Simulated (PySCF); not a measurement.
# The third ionisation energy along the halogens

All values are computed (PySCF 2.14, energy differences of UHF-based or UKS calculations, no spin-orbit coupling). Values in eV. The last column holds reference values (NIST; (s) semi-empirical, (t) theoretical, else measured). Unmarked ones compare directly (S terms, centres of terms, or small fine structure); those marked * lie between the lowest fine-structure levels and include a spin-orbit shift.

```tsv
element	configurations	UHF	LDA	PBE	PBE0	MP2 (valence)	SCS-MP2 (valence)	reference
F (aug-cc-pVQZ with one added diffuse shell each of s, p, d, f, g type, non-relativistic)	[He] 2s2 2p3 → [He] 2s2 2p2	62.257	63.184	62.850	62.929	62.896	62.621	62.708 (s) *
Cl (aug-cc-pV(Q+d)Z with one added diffuse shell each of s, p, d, f, g type, non-relativistic)	[Ne] 3s2 3p3 → [Ne] 3s2 3p2	38.963	39.676	39.584	39.666	39.665	39.463	39.8 ± 0.11 (s) *
I (aug-cc-pVQZ-PP with one added diffuse shell each of s, p, d, f, g type with ECP28MDF, ECP)	[Kr] 4d10 5s2 5p3 → [Kr] 4d10 5s2 5p2	29.853	30.477	30.273	30.391	30.339	30.208	29.57 ± 0.025 *
At (aug-cc-pVQZ-PP with one added diffuse shell each of s, p, d, f, g type with ECP60MDF, ECP)	[Xe] 4f14 5d10 6s2 6p3 → [Xe] 4f14 5d10 6s2 6p2	28.231	28.842	28.619	28.737	28.637	28.523	26.58 ± 0.05 (s) *
```

Fill in the row of Br (aug-cc-pVQZ-PP with one added diffuse shell each of s, p, d, f, g type with ECP10MDF, ECP) ([Ar] 3d10 4s2 4p3 → [Ar] 3d10 4s2 4p2).

UHF 34.633; LDA 35.182; PBE 35.012; PBE0 35.147; MP2 (valence) 35.208; SCS-MP2 (valence) 35.048; reference 34.871 ± 0.019 * (eV).

For At a determinant mixes LS terms or the coupling is close to jj, so these rows are model values.

"Valence" correlates the outer s and p shells and, in groups 3 to 12 and the f block, the outer d or f shell, open or full, or the next shell where the ion has no valence electron left; the wider scheme adds the next inner shell.
